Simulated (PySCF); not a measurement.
Several structures and their simulated spectra, in scrambled order.

A. SMILES CO[P@]1(=O)OC[C@H](C)CO1
B. SMILES CC(C)=C1C(F)=C1F
C. SMILES COP(=O)(OC)OC1CC1
D. `CC#CP(C)C(F)(F)F`

Spectrum 1. $^{1}$H NMR (400 MHz, computed): δ 2.21 (s, 3H), 1.62 (m, 3H). $^{13}$C{$^{1}$H} NMR (computed): δ 141.4 (C), 114.3 (C), 78.7 (C), 12.9 (CH3), 6.1 (CH3).

Spectrum 2. $^{1}$H NMR (400 MHz, computed): δ 4.20 (m, 2H), 4.08 (m, 3H), 4.06 (m, 2H), 2.14 (m, 1H), 0.75 (d, 3H). $^{13}$C{$^{1}$H} NMR (computed): δ 75.8 (CH2), 54.4 (CH3), 34.8 (CH), 12.5 (CH3).

Spectrum 3. $^{1}$H NMR (400 MHz, computed): δ 1.71 (s, 6H). $^{13}$C{$^{1}$H} NMR (computed): δ 127.6 (C), 126.6 (C), 80.7 (C), 22.0 (CH3).

Spectrum 4. $^{1}$H NMR (400 MHz, computed): δ 4.04 (m, 1H), 3.97 (m, 6H), 0.79 (m, 2H), 0.51 (m, 2H). $^{13}$C{$^{1}$H} NMR (computed): δ 54.4 (CH3), 51.3 (CH), 7.7 (CH2).

A single conformation, rapidly exchanging positions averaged, gas phase, relativity neglected. GFN2-xTB geometry; PBE0/pcSseg-1 with gauge-including orbitals; PySCF 2.14.0 with density-fitted response routines.

Scale: $^{1}$H and $^{13}$C vs TMS (reference shieldings calculated alike). Splittings of carbon signals by F and P are missing where no couplings were computed. Where no couplings were computed, multiplicities follow the n + 1 count of equivalent neighbours, and m marks all less simple cases (inequivalent or close neighbours, rings, F or P nearby). Shifts are as computed. Against solution values, carbons near 30 ppm lie about +3 ppm off and those near 130 ppm about +5 ppm. Of 1211 compounds with measured shifts, 218 miss one by over three times the rms of a fit or turn the order of signals round; such compounds aren't used in these exercises.

Match each spectrum to its structure.

## Answers

1–D, 2–A, 3–B, 4–C.

- Spectrum 1 (D): 5 $^{13}$C signals; δC 141.4 is a CF3 carbon; δC 78.7 is an alkyne carbon.
- Spectrum 2 (A): 4 $^{13}$C signals; δC 75.8 is an sp3 CH2 bonded to O; δC 54.4 is a methyl carbon bonded to O.
- Spectrum 3 (B): 4 $^{13}$C signals; δC 127.6 is a fully substituted alkene carbon; δC 126.6 is a fully substituted alkene carbon.
- Spectrum 4 (C): 3 $^{13}$C signals; δC 54.4 is a methyl carbon bonded to O; δC 51.3 is a three-membered-ring carbon.

Run times: 4 timed runs behind this (PBE0/pcSseg-1 NMR shielding; inputs of 14 to 21 atoms) needed 64 s to 2.9 min of wall time each, on one thread of Intel Xeon at 2.5 GHz (where recorded). Some hosts were shared with other jobs.
